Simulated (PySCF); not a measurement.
All values below come from TPSSh-D3(BJ)/def2-TZVP // r2SCAN-D4/def2-SVP in PySCF 2.14.0. All species are isolated molecules in the gas phase. One relaxed conformer stands for a flexible species; it need not be the lowest. 

Reference species: [Zn(OCH3)2] (neutral, multiplicity 1).

```
Item                                                             Value
------------------------------------------------------------  --------
mean distance from the central atom to its bonded neighbours   1.762 Å
charge on the central atom (Mulliken)                           0.55 e
HOMO                                                          -6.63 eV
HOMO–LUMO gap                                                  5.29 eV
```

Changed species: [Zn(N(CH3)2)2] (2 of 2 OCH3 replaced by N(CH3)2; the reference has 0 of 2 OCH3 replaced by N(CH3)2).

Question: What does the change do to the mean distance from the central atom to its bonded neighbours, charge on the central atom (Mulliken), HOMO and HOMO–LUMO gap?

Answer: the mean distance from the central atom to its bonded neighbours goes up by 0.038 Å, to 1.800 Å; the charge on the central atom (Mulliken) decreases by 0.41 e, to 0.14 e; the HOMO increases by 1.60 eV, to -5.03 eV; the HOMO–LUMO gap decreases by 0.75 eV, to 4.54 eV.
